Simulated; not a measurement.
Geometry optimisation, RKS revPBE-D4/def2-SVP.

input.yaml

```yaml
crystal:
  periodic: [false, false, false]
  atoms:
    - { symbol: C, position_ang: [0.13286, 0.14776, -0.69426] }
    - { symbol: C, position_ang: [0.4156, -1.0925, -0.43348] }
    - { symbol: S, position_ang: [0.11295, -0.55145, 1.23948] }
    - { symbol: Si, position_ang: [-1.19818, 1.18398, 0.11619] }
    - { symbol: H, position_ang: [0.87187, -1.99442, -0.75948] }
    - { symbol: H, position_ang: [-0.33511, 2.30662, 0.53155] }
basis:
  gaussian: { orbitals: def2-SVP }
hamiltonian:
  xc: revpbe
  dispersion: d4
relax:
  f_tol: 0.02
  max_steps: 50
```

Launched with:

```bash
$ dft run input.yaml --threads 1 --pin off --max-ram 2048MiB --backend cpu --events-out ev --progress --plain --runs-dir out
```

Where does it end, and by what steps?

The forces met the threshold. After 5 steps the energy has fallen by 0.123 eV; C2 moved furthest, 0.08 Å.

| step | energy less start (eV) | largest force component (eV/Å) | accepted |
| --- | --- | --- | --- |
| 0 | 0.0000 | 1.151 | yes |
| 1 | -0.1094 | 0.425 | yes |
| 2 | -0.1211 | 0.224 | yes |
| 3 | -0.1223 | 0.188 | yes |
| 4 | -0.1230 | 0.042 | yes |
| 5 | -0.1234 | 0.019 | yes |

```xyz
6
Properties=species:S:1:pos:R:3
C 0.119 0.148 -0.700
C 0.500 -1.082 -0.430
S 0.081 -0.529 1.265
Si -1.246 1.178 0.127
H 0.855 -2.048 -0.797
H -0.309 2.333 0.536
```

Whether the end is a true minimum wasn't checked by a vibrational analysis.

Time of the run: 6.8 s on 1 thread of Intel(R) Xeon(R) 6975P-C (Granite Rapids) (shared host), peak memory 0.16 GiB.
